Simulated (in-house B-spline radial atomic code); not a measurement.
Am5+: [Rn] (5f5/2)4

Method: Dirac-Hartree-Fock, average of the jj configuration, Fermi nucleus of rms radius 5.9048 fm. Calculated with a B-spline radial code for spherical atoms.

Z_r = [3n² - l(l+1)]/(2<r>); Z_e = n√(-2ε); the last column is Slater's effective charge. Values are occupation-weighted means over j. An effective charge above Z reflects the relativistic contraction of the inner shells.

```
shell  electrons   ε (eV)  <r> (bohr)     Z_r    Z_e  Slater
   1s          2  -125970     0.01302  115.25  96.22   94.70
   2s          2   -24063     0.05377  111.58  84.11   90.85
   2p          6   -20208     0.05047   99.07  77.08   90.85
   3s          2  -6272.2      0.1401   96.37  64.41   83.75
   3p          6  -5178.7      0.1441   86.74  58.53   83.75
   3d         10  -4091.9       0.133   78.95  52.03   73.85
   4s          2  -1721.7      0.3036   79.05  45.00   67.25
   4p          6  -1354.2      0.3254   70.67  39.91   67.25
   4d         10  -944.42      0.3395   61.85  33.33   55.85
   4f         14  -541.06      0.3337   53.95  25.22   44.45
   5s          2  -450.88      0.6296   59.56  28.78   37.35
   5p          6  -330.73       0.702   52.00  24.65   37.35
   5d         10  -189.27      0.8201   42.07  18.65   23.85
   6s          2  -118.59       1.351   39.98  17.71   13.85
   6p          6  -83.734       1.583   33.48  14.88   13.85
   5f          4  -69.893       1.118   28.18  11.33   15.95
```

The least bound orbital is 5f5/2 at -69.89 eV, while the most diffuse is 6p3/2 (<r> = 1.645 bohr against 1.118 bohr): energy order and size order differ.

For the 1s electron the small component carries 13.7 % of the norm, the zero-frequency Breit interaction raises the level by 572.1 eV, self-energy by 399.4 eV, and vacuum polarisation lowers it by 104.4 eV.

The density falls to 0.001 bohr⁻³ at 3.203 bohr; Σ<r²> = 43.05 bohr² gives, by the non-relativistic formula and without the paramagnetism of open shells, a Langevin diamagnetic susceptibility of -34.1×10⁻⁶ cm³/mol.

Timing: the run behind this took 1.9 s of wall time on one thread (processor not recorded).
